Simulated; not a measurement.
Start from `[CH3][In]([SH])[SH]` and change one atom or group to get `[NH2][In]([SH])[SH]`.

PBE0-D4/def2-TZVP geometries, multiplicity 1. Each molecule was computed in one conformer, which needn't be the lowest.

Elements past krypton have def2 core potentials.

```tsv
property	`[CH3][In]([SH])[SH]`
size of the dipole moment (B3LYP/def2-TZVPP) / D	2.38
LUMO energy (ωB97M-V/def2-TZVPP) / eV	0.47
HOMO–LUMO gap (PBE/def2-TZVPP) / eV	4.24
HOMO energy (PBE0/def2-TZVPP) / eV	-7.23
HOMO–LUMO gap (PBE0/def2-TZVPP) / eV	6.20
LUMO energy (B3LYP/def2-TZVPP) / eV	-1.27
```

What does the change do to each property? (An estimate is asked.)

The calculation gave: 
```json
{"property": "size of the dipole moment (B3LYP/def2-TZVPP) / D", "`[NH2][In]([SH])[SH]`": "0.99", "shift": "-1.39"}
{"property": "LUMO energy (ωB97M-V/def2-TZVPP) / eV", "`[NH2][In]([SH])[SH]`": "0.46", "shift": "-0.01"}
{"property": "HOMO–LUMO gap (PBE/def2-TZVPP) / eV", "`[NH2][In]([SH])[SH]`": "3.82", "shift": "-0.42"}
{"property": "HOMO energy (PBE0/def2-TZVPP) / eV", "`[NH2][In]([SH])[SH]`": "-7.36", "shift": "-0.13"}
{"property": "HOMO–LUMO gap (PBE0/def2-TZVPP) / eV", "`[NH2][In]([SH])[SH]`": "6.01", "shift": "-0.19"}
{"property": "LUMO energy (B3LYP/def2-TZVPP) / eV", "`[NH2][In]([SH])[SH]`": "-1.65", "shift": "-0.38"}
```

With PBE0 the HOMO falls by 0.13 eV and the LUMO falls by 0.32 eV, so the gap narrows by about 0.19 eV. PBE moves the HOMO by 0.02 eV and ωB97M-V by -0.21 eV. The zero-point energy changes by -28.0 kJ/mol with -3 modes. Dipoles are sizes alone; their direction can turn.

B3LYP here is the variant with VWN-RPA as its local correlation; programs differ in this.

Positive LUMOs are unbound, so they and the gaps depend on the basis.

Wall-clock times of runs on species here (8 to 9 atoms): PBE0-D4/def2-TZVPP single point (2 runs), 2.3 to 3.8 s each; B97M-V/def2-TZVPP single point (2 runs), 6 to 10 s each; wB97M-V/def2-TZVPP single point (2 runs), 9 to 14 s each; PBE0-D4/def2-TZVP relaxation (2 runs), 27 to 28 s each; PBE0-D4/def2-TZVP vibrational analysis (2 runs), 2 to 2.8 min each. They ran on 4 threads of AMD EPYC 7R43 or Intel Xeon Platinum 8375C. The hosts were shared, and the program was a development build.
